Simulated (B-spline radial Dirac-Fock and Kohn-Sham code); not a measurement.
**Relativistic shifts of the levels of At⁷⁰⁺**

System: astatine as At⁷⁰⁺ in the configuration 1s2 2s2 2p6 3s2 3p3.

Both columns are ΔSCF binding energies of the configuration average from an atomic code on a B-spline grid: non-relativistic Hartree-Fock with a point nucleus, and Dirac-Fock with a finite nucleus and the Coulomb interaction alone, averaged over the two j levels with weights 2j+1.

```
shell  Hartree-Fock (eV)  Dirac-Fock (eV)  shift (eV)  shift (%)
   1s            91769.5         102552.4   +10782.85     +11.75
   2s            20449.7          23541.8    +3092.11     +15.12
   3s             8462.9           9425.5     +962.55     +11.37
   3p             8291.7           8727.3     +435.62      +5.25
```

Relativity binds 1s, 2s, 3s, 3p more strongly, among those listed most of all 2s in relative terms.

Values without a named source are computed, but for edge energies of neutral atoms, which are taken from tables.
